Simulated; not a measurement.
Values are calculated unless marked as measured or tabulated.
No2+, 100 electrons, occupied as [Rn] 5f14.

Code: a radial shooting solver on a logarithmic mesh with Libxc functionals. Model: Dirac Kohn-Sham, LDA (Slater exchange, Perdew-Wang correlation), spin-unpolarised, spherical densities, finite nucleus; Fermi nuclear charge, rms radius 5.9 fm (estimated from 0.836 A^(1/3) + 0.57 fm).

Energy parts (eV):
total: -999780.92
kinetic: 1305219.37
electron-nucleus: -2655869.40
Hartree: 366246.38
exchange-correlation: -15377.27

Orbitals (lengths in bohr, moments of r in powers of bohr; r(max) is where P^2 peaks; r(90%) holds 90 % of the orbital's charge):
orbital	occ.	eigenvalue (eV)	<1/r>	r(max)	<r>	r(90%)	small-component weight
1s1/2	2	-149376.7	149.3	0.006643	0.01163	0.0218	1.63e-01
2s1/2	2	-29071.70	38.76	0.04117	0.04787	0.0765	3.92e-02
2p1/2	2	-28194.41	38.89	0.02831	0.03806	0.0654	3.95e-02
2p3/2	4	-21715.17	25.71	0.03865	0.04975	0.0810	3.18e-02
3s1/2	2	-7578.200	13.90	0.1170	0.1254	0.186	1.36e-02
3p1/2	2	-7163.385	13.85	0.1074	0.1169	0.178	1.37e-02
3p3/2	4	-5630.903	10.34	0.1277	0.1378	0.207	1.14e-02
3d3/2	4	-4975.668	10.24	0.09728	0.1180	0.184	1.13e-02
3d5/2	6	-4685.705	9.621	0.1025	0.1240	0.191	1.07e-02
4s1/2	2	-2047.921	5.962	0.2593	0.2702	0.387	5.16e-03
4p1/2	2	-1852.519	5.864	0.2540	0.2666	0.387	5.07e-03
4p3/2	4	-1432.580	4.659	0.2922	0.3063	0.442	4.18e-03
4d3/2	4	-1123.750	4.490	0.2785	0.2993	0.442	3.96e-03
4d5/2	6	-1050.076	4.269	0.2889	0.3105	0.458	3.76e-03
4f5/2	6	-642.6647	4.038	0.2398	0.2921	0.448	3.42e-03
4f7/2	8	-621.9505	3.955	0.2443	0.2975	0.455	3.34e-03
5s1/2	2	-484.5416	2.723	0.5247	0.5460	0.770	1.83e-03
5p1/2	2	-402.3380	2.613	0.5338	0.5606	0.797	1.72e-03
5p3/2	4	-291.0439	2.145	0.6093	0.6438	0.915	1.38e-03
5d3/2	4	-170.7607	1.926	0.6421	0.7006	1.02	1.15e-03
5d5/2	6	-154.4493	1.834	0.6656	0.7290	1.06	1.07e-03
6s1/2	2	-78.8066	1.120	1.099	1.209	1.72	4.36e-04
6p1/2	2	-54.1934	0.9938	1.187	1.345	1.95	3.48e-04
6p3/2	4	-37.5072	0.7883	1.418	1.634	2.38	2.31e-04
5f5/2	6	-22.3096	1.306	0.7783	1.031	1.66	5.85e-04
5f7/2	8	-19.9597	1.259	0.7959	1.073	1.74	5.50e-04

The highest occupied level is 5f7/2 at -19.960 eV. Summed over all electrons, <r^2> = 51.40 bohr^2, which gives a Langevin (diamagnetic) susceptibility term of -40.7 x 10^-6 cm^3/mol.

Time and hardware: the run behind this needed 0.24 s (wall time) on one thread (processor not recorded).
